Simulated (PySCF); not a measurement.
C5H8N2OS (charge -1 and doublet state).
Structure used (GFN2-xTB), in Å, numbered top down from 1:
```
atom  x, y, z in Å
C1     1.680    0.824    0.587
O2     2.017   -0.453    0.099
C3     1.131   -0.933   -0.896
C4    -0.279   -1.280   -0.397
C5    -1.160   -0.074   -0.260
N6    -1.315    0.756   -1.324
S7    -2.347    1.986   -0.806
N8    -2.582    1.431    0.774
C9    -1.851    0.300    0.870
H10    2.485    1.119    1.262
H11    0.728    0.814    1.127
H12    1.599    1.548   -0.233
H13    1.036   -0.194   -1.704
H14    1.628   -1.831   -1.283
H15   -0.717   -1.973   -1.127
H16   -0.209   -1.796    0.566
H17   -1.852   -0.233    1.814
```

The hyperfine couplings belong to this conformer and change with its torsions.

The species is `COCCC1=NS[N][CH-]1` [radical] (charge -1).

Method: UKS B3LYP, pcH-1 on C H N O S, non-relativistic, mean-field spin-orbit, GIAO (PySCF). Whether the extra electron is bound in the gas phase wasn't checked; a finite basis holds it in any case. Couplings are sensitive to structure, and on GFN2-xTB geometries they can be far from those on DFT ones, by a factor of two or more for some ions and for spin on atoms past the first row. Stability of the SCF solution: not tested.

(1) Break the g tensor into its mass correction, gauge correction and orbital-Zeeman/spin–orbit terms.

(2) What are the electron Larmor frequencies g μB B/h along the three axes at 330 mT?

(3) At 33.93 GHz, how far is the centre of the isotropic spectrum from where a free electron (g = 2.002319) resonates?

(4) How much does each term add to the isotropic shift?

(5) In a frozen sample, at which fields do the three g values resonate at 9.5, 34, 94 and 263 GHz (hyperfine left aside), and which band first spreads them over more than twice a line width of 0.5 mT?

Answers

(1) 
| Δg (ppt) | 1 | 2 | 3 |
| --- | --- | --- | --- |
| relativistic mass correction | -0.24 | -0.24 | -0.24 |
| gauge correction | -0.02 | 0.04 | 0.06 |
| orbital Zeeman/spin–orbit | -0.17 | 1.50 | 5.88 |
| total | -0.43 | 1.30 | 5.70 |

So g = 2.00189, 2.00362, 2.00802 and g_iso = 2.00451; the tensor is rhombic: the two nearest values differ by 28 % of g3 − g1. 

(2) 9.2463, 9.2542, 9.2746 GHz for g1, g2 and g3, a range of 28.3 MHz.

(3) B = hν/(g μB) with μB/h = 13.99624 MHz/mT gives 1210.71 mT for the free electron and 1209.38 mT at g_iso, 1.32 mT lower.

(4) The orbital-Zeeman/spin–orbit term 2.40, the mass correction -0.24 and the gauge correction 0.02 ppt, for a total of 2.19 ppt. The orbital-Zeeman/spin–orbit term is the largest in size. The mass correction is the same along every axis, so the anisotropy comes from the other two: their spans along these axes are 0.08 (gauge) and 6.05 ppt (orbital Zeeman/spin–orbit).

(5) 
| band | GHz | B(g3) mT | B(g2) mT | B(g1) mT | spread mT |
| --- | --- | --- | --- | --- | --- |
| X | 9.5 | 338.02 | 338.76 | 339.06 | 1.03 |
| Q | 34.0 | 1209.76 | 1212.42 | 1213.46 | 3.70 |
| W | 94.0 | 3344.63 | 3351.98 | 3354.87 | 10.23 |
| J | 263.0 | 9357.86 | 9378.41 | 9386.49 | 28.63 |

The spread grows in proportion to the frequency. X band is the first where it exceeds 1.0 mT.

The largest Mulliken spin populations are on N8 (+0.37), N6 (+0.35) and S7 (+0.18). Three atoms exceed +0.15.

The HOMO–LUMO gaps are 2.75 eV among the α and 5.87 eV among the β orbitals.

Time and hardware: the PySCF run behind this (17 atoms in its input) took 2.8 min of wall time on one thread of Arm Neoverse V1, with a peak memory of 1.1 GiB. The host was shared, so the time is rough.
